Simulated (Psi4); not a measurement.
Cl5Mo, doublet, geometry from GFN2-xTB (such geometries of metal compounds can be far from the true shape) (core potentials on Mo).

Here is a job for Psi4.
```
memory 2 GB

molecule mol {
0 2
Mo    0.009243   -0.075487   -0.045030
Cl    1.901611   -0.159479   -1.129223
Cl    1.036312   -1.049119    1.838865
Cl   -1.022186    0.933754   -1.907684
Cl   -1.711183   -1.395689    0.201517
Cl   -0.227391    1.857031    1.107776
}

set {
  basis def2-svp
  reference uks
}

energy('b3lyp')
print_variables()
```

Task: What nuclear repulsion energy does Psi4 1.11 with B3LYP/def2-SVP give?

Result: 715.3735 Eh

Task: What <S^2> does B3LYP/def2-SVP give?

Result: 0.756

The <S^2> belongs to the state on which the SCF converged, which isn't shown to be the lowest. The nuclear repulsion energy depends only on the geometry and the nuclear charges (for Mo, the charge left after the core potential takes out the core electrons).
